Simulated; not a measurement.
`C[N](C)[SnH2][OH]` + `C#CO` → `[OH][SnH3]` + `CN(C)C#CO`  (formal exchange of groups at the Sn–N bond)

Calculated with an electronic-structure code (gas phase, PBE0-D4/def2-TZVP geometries, no zero-point term in ΔE). CBS: MP2 limit from def2 TZ/QZ plus the TZ coupled-cluster correction, frozen cores. This one scheme is used for every species. DFT in def2-TZVPP. B3LYP here is the variant with VWN-RPA as its local correlation; programs differ in this. Elements past krypton have def2 core potentials. For Sn outer-core shells are correlated without core-valence functions, which leaves a few kJ/mol of doubt a bond. One conformer a species, not always the lowest.

`C[N](C)[SnH2][OH]`:

Cartesian coordinates in Å:
```
C -1.006 -1.042 0.931
N -0.072 -0.115 0.345
C -0.071 1.174 0.992
Sn 0.359 -0.210 -1.622
O 2.205 0.454 -1.739
H -2.050 -0.689 0.903
H -0.756 -1.218 1.987
H -0.967 -2.009 0.423
H -1.049 1.683 0.952
H 0.193 1.066 2.053
H 0.673 1.834 0.539
H 0.239 -1.859 -2.051
H -0.475 0.887 -2.629
H 2.775 0.045 -1.083
```

`C#CO`:

Cartesian coordinates in Å:
```
C -0.868 0.094 -0.690
C -0.038 -0.058 0.160
O 0.806 -0.247 1.132
H -1.599 0.231 -1.449
H 1.699 -0.020 0.847
```

`[OH][SnH3]`:

Cartesian coordinates in Å:
```
O -0.517 -0.203 -1.395
Sn 0.079 0.227 0.433
H -0.221 -1.063 -1.697
H 1.788 0.213 0.463
H -0.558 -0.947 1.500
H -0.570 1.774 0.696
```

`CN(C)C#CO`:

```xyz
13

C    -1.374   -0.672    0.607
N    -0.127    0.058    0.493
C     0.987   -0.539    1.201
C     0.146    0.584   -0.713
C     0.383    1.105   -1.770
O     0.658    1.567   -2.966
H    -1.614   -0.812    1.664
H    -1.327   -1.661    0.126
H    -2.173   -0.097    0.140
H     1.846    0.130    1.152
H     1.278   -1.513    0.781
H     0.714   -0.681    2.249
H     0.604    2.530   -2.964
```

| level | ΔE (kJ/mol) | difference from CCSD(T)/CBS |
| --- | --- | --- |
| r2SCAN-D4 | 43.0 | -20.1 |
| ωB97X-V | 43.2 | -19.9 |
| r2SCAN | 42.2 | -20.9 |
| B3LYP | 36.4 | -26.7 |
| HF/def2-TZVPP | 39.4 | -23.7 |
| SCS-MP2/def2-TZVPP | 56.8 | -6.3 |
| SCS-MP2/def2-QZVPP | 61.5 | -1.6 |
| HF/CBS(def2) | 40.9 | -22.2 |
| MP2/CBS(def2) | 67.0 | 3.9 |
| CCSD/CBS(def2) | 60.9 | -2.2 |
| CCSD(T)/CBS | 63.1 | 0 |

Largest T1 diagnostic among the species: 0.014.

The D4 term adds +6.3 kJ/mol with B3LYP and +3.4 kJ/mol with PBE0; it sums over pairs of atoms, weighted by their polarisabilities, and B3LYP, whose exchange is more repulsive, gets the larger term. In def2-TZVPP, CCSD(T) changes the Hartree–Fock value by +15.8 kJ/mol (the triples alone add +2.2 kJ/mol) and MP2 changes it by +19.7 kJ/mol.

CCSD(T)/CBS has its own doubt, a few kJ/mol and more with outer-core shells, so smaller differences from it don't rank the levels.

Wall times of runs on species here (5 to 14 atoms): PBE0-D4/def2-TZVPP single point (4 runs), 0.45 to 3.4 s each on 2 to 4 threads, plus one NVIDIA H100 GPU for one of the runs; r2SCAN-D4/def2-TZVPP single point (4 runs), 1 to 3.1 s each on 2 to 4 threads, plus one NVIDIA H100 GPU for one of the runs; CCSD(T)/def2-TZVPP single point (4 runs), 2.7 s to 3.1 min each on 2 to 4 threads, plus one NVIDIA H100 GPU for one of the runs; PBE0-D4/def2-TZVP relaxation (4 runs), 3.5 to 31 s each on 2 to 4 threads, plus one NVIDIA H100 GPU for one of the runs; MP2/def2-QZVPP single point (2 runs), 3.3 to 29 s each on 2 to 4 threads, plus one NVIDIA H100 GPU for one of the runs; CCSD(T)/def2-QZVPP single point (2 runs), 33 s to 1.9 min each on 4 threads. They ran on various AMD EPYC, Arm Neoverse and Intel Xeon processors. The hosts and some GPUs were shared, and the program was a development build.
